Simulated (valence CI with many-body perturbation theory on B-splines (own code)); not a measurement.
# Energy levels of Rn XXXVI

Computed by configuration interaction combined with many-body perturbation theory (CI+MBPT): five valence electrons over a frozen Dirac-Fock core [Kr] 4d10, radial functions for each j: 7 s, 7 p, 7 d, 7 f, 4 g, 2 h, with the one-electron correlation potential Σ1, the two-electron term Σ2, the three-electron term Σ3, Breit, model QED; selected CI, second order for the rest, scaled by the run's own slope (own B-spline code, finite nucleus).

No measured spectrum was set against this ion. As an estimate, large intervals hold to a few tenths of a per cent, small ones and those within an open d or f shell to about a per cent. Among the levels kept, up to 960 cm⁻¹ of a level comes from second order outside the variational space, and about a tenth of that is noise between levels of different J, which matters for small intervals. Only levels of the ground parity were solved; by the run's estimate the other parity begins above the list, which can be wrong where configurations are misplaced.

Levels 136 to 180 of 194, with energies above the lowest level, (4f5/2^5) J=5/2. "Leading %" is the weight of the configuration and term that name the level; weights of strongly mixed levels are sums over their largest components and can fall short. In the jj column 3d3/2^4 stands for four electrons in 3d with j = 3/2. Lifetimes count E1, E2, E3, M1 and M2 decay at the calculated energies, and are blank where another channel may lead or the interval is too uncertain; long ones can be off by a factor of two.

| No. | Configuration | Term | J | E (cm⁻¹) | Leading % | Second component | Lifetime | g | Leading jj |
| --- | --- | --- | --- | --- | --- | --- | --- | --- | --- |
| 136 | 4f5 | 2K° | 15/2 | 336760 | 52 | 30 % 4f5 2L° | 72.7 μs | 1.041 | 4f5/2 4f7/2^4 (69 %) |
| 137 | 4f5 | 2F° | 7/2 | 337280 | 50 | 27 % 4f5 2G° | 62.7 μs | 1.089 | 4f5/2 4f7/2^4 (72 %) |
| 138 | 4f5 | 2I° | 11/2 | 340500 | 30 | 29 % 4f5 4H° |  | 1.061 | 4f5/2^2 4f7/2^3 (63 %) |
| 139 | 4f5 | 2P° | 3/2 | 340840 | 25 | 18 % 4f5 2D° | 58.3 μs | 1.198 | 4f5/2 4f7/2^4 (65 %) |
| 140 | 4f5 | 2F° | 5/2 | 341970 | 36 | 22 % 4f5 4D° | 123 μs | 1.026 | 4f5/2^2 4f7/2^3 (53 %) |
| 141 | 4f5 | 4I° | 9/2 | 343280 | 30 | 29 % 4f5 2H° | 70.7 μs | 0.966 | 4f5/2 4f7/2^4 (37 %) |
| 142 | 4f5 | 2H° | 9/2 | 350860 | 40 | 33 % 4f5 2G° |  | 1.014 | 4f5/2 4f7/2^4 (59 %) |
| 143 | 4f5 | 2F° | 5/2 | 351130 | 55 | 24 % 4f5 2D° | 63.9 μs | 0.974 | 4f5/2 4f7/2^4 (79 %) |
| 144 | 4f5 | 4P° | 3/2 | 351880 | 28 | 23 % 4f5 4D° | 68.4 μs | 1.248 | 4f5/2^2 4f7/2^3 (47 %) |
| 145 | 4f5 | 4D° | 1/2 | 352130 | 66 | 31 % 4f5 2P° |  | 0.267 | 4f5/2^2 4f7/2^3 (79 %) |
| 146 | 4f5 | 4I° | 15/2 | 353640 | 33 | 30 % 4f5 2L° | 56.3 μs | 1.067 | 4f5/2^2 4f7/2^3 (54 %) |
| 147 | 4f5 | 2F° | 7/2 | 354750 | 51 | 22 % 4f5 4D° | 95.9 μs | 1.166 | 4f5/2^2 4f7/2^3 (51 %) |
| 148 | 4f5 | 2I° | 13/2 | 356660 | 43 | 43 % 4f5 2K° |  | 1.026 | 4f5/2^2 4f7/2^3 (73 %) |
| 149 | 4f5 | 4I° | 11/2 | 357200 | 32 | 29 % 4f5 2H° |  | 1.044 | 4f5/2^2 4f7/2^3 (57 %) |
| 150 | 4f5 | 4F° | 9/2 | 357870 | 34 | 27 % 4f5 2H° |  | 1.097 | 4f5/2^2 4f7/2^3 (61 %) |
| 151 | 4f5 | 2D° | 3/2 | 358020 | 25 | 24 % 4f5 4S° | 53.8 μs | 1.171 | 4f5/2 4f7/2^4 (55 %) |
| 152 | 4f5 | 4G° | 5/2 | 362320 | 25 | 25 % 4f5 4D° | 60.6 μs | 1.107 | 4f5/2^2 4f7/2^3 (60 %) |
| 153 | 4f5 | 2I° | 13/2 | 364810 | 53 | 18 % 4f5 2K° |  | 1.053 | 4f5/2^2 4f7/2^3 (50 %) |
| 154 | 4f5 | 2G° | 7/2 | 367410 | 54 | 19 % 4f5 2F° |  | 0.982 | 4f5/2^2 4f7/2^3 (77 %) |
| 155 | 4f5 | 4F° | 5/2 | 373870 | 46 | 34 % 4f5 2F° | 71.5 μs | 0.996 | 4f5/2^2 4f7/2^3 (62 %) |
| 156 | 4f5 | 2I° | 11/2 | 374380 | 42 | 35 % 4f5 4G° |  | 1.067 | 4f5/2^2 4f7/2^3 (80 %) |
| 157 | 4f5 | 2G° | 7/2 | 375780 | 45 | 22 % 4f5 2F° |  | 0.999 | 4f5/2 4f7/2^4 (49 %) |
| 158 | 4f5 | 2H° | 11/2 | 377410 | 34 | 28 % 4f5 2I° |  | 1.039 | 4f5/2 4f7/2^4 (68 %) |
| 159 | 4f5 | 2H° | 9/2 | 378740 | 64 | 22 % 4f5 2G° |  | 0.971 | 4f5/2^2 4f7/2^3 (78 %) |
| 160 | 4f5 | 2D° | 3/2 | 382840 | 35 | 31 % 4f5 4F° |  | 0.892 | 4f5/2^2 4f7/2^3 (52 %) |
| 161 | 4f5 | 2L° | 15/2 | 384620 | 39 | 34 % 4f5 4I° |  | 1.061 | 4f7/2^5 (46 %) |
| 162 | 4f5 | 2H° | 11/2 | 394790 | 48 | 34 % 4f5 2I° |  | 1.030 | 4f5/2 4f7/2^4 (63 %) |
| 163 | 4f5 | 2F° | 5/2 | 394970 | 35 | 25 % 4f5 4G° |  | 0.975 | 4f5/2^2 4f7/2^3 (44 %) |
| 164 | 4f5 | 4I° | 13/2 | 397290 | 44 | 25 % 4f5 2I° |  | 1.055 | 4f5/2 4f7/2^4 (53 %) |
| 165 | 4f5 | 2G° | 7/2 | 400010 | 32 | 28 % 4f5 4D° |  | 1.136 | 4f5/2 4f7/2^4 (65 %) |
| 166 | 4f5 | 2G° | 7/2 | 402430 | 30 | 20 % 4f5 4G° |  | 1.034 | 4f5/2^2 4f7/2^3 (67 %) |
| 167 | 4f5 | 2D° | 5/2 | 402680 | 42 | 24 % 4f5 2F° |  | 1.014 | 4f5/2 4f7/2^4 (37 %) |
| 168 | 4f5 | 2P° | 3/2 | 405130 | 41 | 21 % 4f5 2D° |  | 1.162 | 4f5/2 4f7/2^4 (48 %) |
| 169 | 4f5 | 2G° | 9/2 | 407970 | 38 | 31 % 4f5 4F° |  | 1.135 | 4f7/2^5 (44 %) |
| 170 | 4f5 | 2H° | 9/2 | 414430 | 37 | 33 % 4f5 2G° |  | 1.000 | 4f5/2 4f7/2^4 (46 %) |
| 171 | 4f5 | 2L° | 17/2 | 415630 | 67 | 22 % 4f5 2M° |  | 1.041 | 4f5/2 4f7/2^4 (86 %) |
| 172 | 4f5 | 2P° | 1/2 | 416750 | 78 | 20 % 4f5 4D° |  | 0.564 | 4f5/2^2 4f7/2^3 (44 %) |
| 173 | 4f5 | 2K° | 15/2 | 417740 | 56 | 23 % 4f5 2L° |  | 1.060 | 4f5/2^2 4f7/2^3 (64 %) |
| 174 | 4f5 | 2I° | 13/2 | 419990 | 60 | 25 % 4f5 2K° |  | 1.053 | 4f5/2 4f7/2^4 (84 %) |
| 175 | 4f5 | 2G° | 9/2 | 422240 | 50 | 21 % 4f5 2H° |  | 1.076 | 4f5/2 4f7/2^4 (59 %) |
| 176 | 4f5 | 2P° | 3/2 | 422810 | 36 | 28 % 4f5 2D° |  | 1.098 | 4f7/2^5 (36 %) |
| 177 | 4f5 | 4G° | 7/2 | 425680 | 31 | 25 % 4f5 2F° |  | 1.077 | 4f5/2 4f7/2^4 (45 %) |
| 178 | 4f5 | 2H° | 11/2 | 429020 | 38 | 28 % 4f5 2I° |  | 1.088 | 4f5/2 4f7/2^4 (49 %) |
| 179 | 4f5 | 2K° | 15/2 | 433860 | 78 | 9 % 4f5 2L° |  | 1.062 | 4f5/2 4f7/2^4 (65 %) |
| 180 | 4f5 | 4G° | 9/2 | 434310 | 43 | 26 % 4f5 2H° |  | 1.085 | 4f5/2^2 4f7/2^3 (47 %) |

Where two levels of one J and parity lie close, their mixing, g and order are uncertain.

The calculation behind this took 6.7 min of wall time on one thread of Intel Xeon at 2.3 GHz. The host was shared, so the time is rough.
